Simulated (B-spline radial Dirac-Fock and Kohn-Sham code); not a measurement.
**X-ray scattering factor of Rh⁸⁺**

System: the Rh⁸⁺ ion, configuration [Kr] 4d1.

Level of theory: Dirac-Fock densities; a radial finite-basis atomic code. f₀ is the Fourier transform of the spherical electron density, S the Waller-Hartree incoherent function, and s = sin θ/λ. The electron scattering factor follows from the Mott-Bethe formula f_e = 0.023934 Å⁻¹·(Z − f₀)/s².

```csv
s (Å⁻¹),f₀,S,f_e (Å)
0,37.000,0.000,–
0.07,36.524,0.480,41.403
0.08,36.380,0.622,32.234
0.1,36.042,0.953,21.439
0.12,35.639,1.341,15.559
0.15,34.923,2.010,10.720
0.18,34.093,2.758,8.057
0.22,32.847,3.828,6.010
0.27,31.146,5.209,4.549
0.34,28.671,7.108,3.381
0.41,26.285,8.898,2.665
0.5,23.553,11.018,2.053
0.61,20.821,13.315,1.555
0.75,18.115,15.749,1.144
0.92,15.469,18.131,0.835
1.12,12.781,20.491,0.615
1.37,10.006,23.021,0.446
1.68,7.648,25.574,0.317
2.05,6.114,27.891,0.221
2.51,5.134,29.959,0.151
3.07,4.265,31.722,0.103
3.75,3.290,33.179,0.071
4.58,2.359,34.294,0.049
```

f₀ starts at the number of electrons, 37, and has fallen to half at s ≈ 0.73 Å⁻¹. The sum of ⟨r²⟩ over the electrons is 13.39 bohr². For an ion f_e diverges as s goes to zero, because of the net charge.

Values without a named source are computed, but for edge energies of neutral atoms, which are taken from tables.
